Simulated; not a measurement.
Reactions of CH₈FNOSi₂, SMILES `C[SiH](F)N[SiH2]O`.

Calculated with an electronic-structure code (gas phase, PBE0-D4/def2-TZVP geometries, no zero-point term in ΔE). CCSD(T)/CBS is the MP2 limit (def2-TZVPP, def2-QZVPP) plus CCSD(T) − MP2 in def2-TZVPP, frozen cores. This one scheme is used for every species. DFT in def2-TZVPP. B3LYP here is the variant with VWN-RPA as its local correlation; programs differ in this. def2 core potentials past Kr. For Ga, Te outer-core shells are correlated without core-valence functions, which leaves a few kJ/mol of doubt a bond. Scalar relativity is left out up to krypton. One conformer a species, not always the lowest.

```csv
reaction,CCSD(T)/CBS(def2) (eV)
`C[SiH](F)N[SiH2]O` + `NCCO` → `C[SiH](F)CN` + `OCN[SiH2]O`,1.15
`C[SiH](F)N[SiH2]O` + `O[Si](O)(Cl)Cl` → `C[SiH](O)F` + `O[SiH2]N[Si](O)(Cl)Cl`,-0.04
`C[SiH](F)N[SiH2]O` + `CBC1=CB1` → `CB[SiH](C)F` + `O[SiH2]NC1=CB1`,1.81
`C[SiH](F)N[SiH2]O` + `[OH][GaH][SiH2]F` → `O[SiH2][GaH][OH]` + `C[SiH](F)N[SiH2]F`,?
`C[SiH](F)N[SiH2]O` + `CO[SiH](O)Cl` → `O[SiH2]N[SiH](O)F` + `CO[SiH](C)Cl`,?
`C[SiH](F)N[SiH2]O` + `C[CH2][AlH2]` → `CC[SiH](C)F` + `O[SiH2][NH][AlH2]`,?
`C[SiH](F)N[SiH2]O` + `C1[SiH2][Te]1` → `C[SiH2]N[SiH2]O` + `FC1[SiH2][Te]1`,2.87
`C[SiH](F)N[SiH2]O` + `N#[C][AlH2]` → `C[SiH](F)C#N` + `O[SiH2][NH][AlH2]`,0.06
`C[SiH](F)N[SiH2]O` + `OBN[SiH3]` → `C[SiH](F)N[SiH3]` + `OBN[SiH2]O`,0.14
```

Problem. Fill in the missing values. (Best estimate.)

Solution. The program gave: `C[SiH](F)N[SiH2]O` + `[OH][GaH][SiH2]F` → `O[SiH2][GaH][OH]` + `C[SiH](F)N[SiH2]F`: -0.10 eV; `C[SiH](F)N[SiH2]O` + `CO[SiH](O)Cl` → `O[SiH2]N[SiH](O)F` + `CO[SiH](C)Cl`: -0.01 eV; `C[SiH](F)N[SiH2]O` + `C[CH2][AlH2]` → `CC[SiH](C)F` + `O[SiH2][NH][AlH2]`: -0.41 eV.

Largest T1 diagnostic: 0.015, for `[OH][GaH][SiH2]F`.

Wall-clock times of runs on species here (5 to 14 atoms): PBE0-D4/def2-TZVPP single point (27 runs), 0.85 to 14 s each on 2 to 4 threads, plus one NVIDIA H100 GPU for 5 of the runs; PBE0-D4/def2-TZVP vibrational analysis (17 runs), 47 s to 4.9 min each on 2 to 4 threads, plus one NVIDIA H100 GPU for 2 of the runs. They ran on various AMD EPYC, Arm Neoverse and Intel Xeon processors (where recorded). Some hosts and some GPUs were shared with other jobs. The program was a development build.
